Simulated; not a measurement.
Program: an electronic-structure code.

Input file:

```yaml
crystal:
  periodic: [false, false, false]
  atoms:
    - { symbol: B, position_ang: [-0.084564, 0.312105, 0.20709] }
    - { symbol: "N", position_ang: [-0.014015, 0.023331, 1.582926] }
    - { symbol: H, position_ang: [-0.851748, -0.141186, 2.116805] }
    - { symbol: H, position_ang: [0.771205, 0.317901, 2.140519] }
    - { symbol: Cl, position_ang: [1.400069, 0.920993, -0.556211] }
    - { symbol: C, position_ang: [-1.380187, 0.110804, -0.638025] }
    - { symbol: H, position_ang: [-2.215706, -0.294919, -0.061669] }
    - { symbol: H, position_ang: [-1.692949, 1.065862, -1.073446] }
    - { symbol: H, position_ang: [-1.181946, -0.562896, -1.476908] }
    - { symbol: F, position_ang: [0.528194, -2.557525, 0.714239] }
    - { symbol: H, position_ang: [0.408248, -1.750568, 1.152681] }
basis:
  gaussian: { orbitals: def2-SVP }
hamiltonian:
  xc: { name: BHLYP }
neb:
  order_check: false
  images: 5
  f_tol: 0.03
  max_iterations: 8
  max_displacement: 0.02
  optimiser: lbfgs
  final_atoms:
    - { symbol: B, position: [0.00528215, -0.58235605, 0.02304809] }
    - { symbol: "N", position: [0.06369148, -0.23821987, 1.63688346] }
    - { symbol: H, position: [-0.72599525, -0.6501316, 2.12340754] }
    - { symbol: H, position: [0.06939738, 0.76227664, 1.79719165] }
    - { symbol: Cl, position: [1.57429451, 0.22177304, -0.60233701] }
    - { symbol: C, position: [-1.32840003, 0.02224893, -0.59324388] }
    - { symbol: H, position: [-2.22355612, -0.43271891, -0.15023824] }
    - { symbol: H, position: [-1.40526825, 1.10879732, -0.48199473] }
    - { symbol: H, position: [-1.36042644, -0.19086558, -1.66573216] }
    - { symbol: F, position: [0.096242, -1.95152632, 0.00353218] }
    - { symbol: H, position: [0.92133956, -0.62537561, 2.01748409] }
  initial_path: idpp
```

Run as:

```bash
$ dft run input.yaml --threads 2 --pin off --max-ram 3072MiB --backend cpu --events-out ev --progress --plain --runs-dir out
```

Task: What does the program answer?

Result: The input was rejected before any iteration.

```
Error: 11 input errors — fix all and re-run
  1. invalid value for `neb.final_atoms`: atom 0 takes position alone, and under basis.gaussian position_ang alone
  2. invalid value for `neb.final_atoms`: atom 1 takes position alone, and under basis.gaussian position_ang alone
  3. invalid value for `neb.final_atoms`: atom 2 takes position alone, and under basis.gaussian position_ang alone
  4. invalid value for `neb.final_atoms`: atom 3 takes position alone, and under basis.gaussian position_ang alone
  5. invalid value for `neb.final_atoms`: atom 4 takes position alone, and under basis.gaussian position_ang alone
  6. invalid value for `neb.final_atoms`: atom 5 takes position alone, and under basis.gaussian position_ang alone
  7. invalid value for `neb.final_atoms`: atom 6 takes position alone, and under basis.gaussian position_ang alone
  8. invalid value for `neb.final_atoms`: atom 7 takes position alone, and under basis.gaussian position_ang alone
  9. invalid value for `neb.final_atoms`: atom 8 takes position alone, and under basis.gaussian position_ang alone
 10. invalid value for `neb.final_atoms`: atom 9 takes position alone, and under basis.gaussian position_ang alone
 11. invalid value for `neb.final_atoms`: atom 10 takes position alone, and under basis.gaussian position_ang alone
```

Cost: the BHLYP/def2-SVP path search behind this (11 atoms in its input) lasted 0.03 s of wall time on 2 threads of Arm Neoverse V1. The host was shared, and the program was a development build.
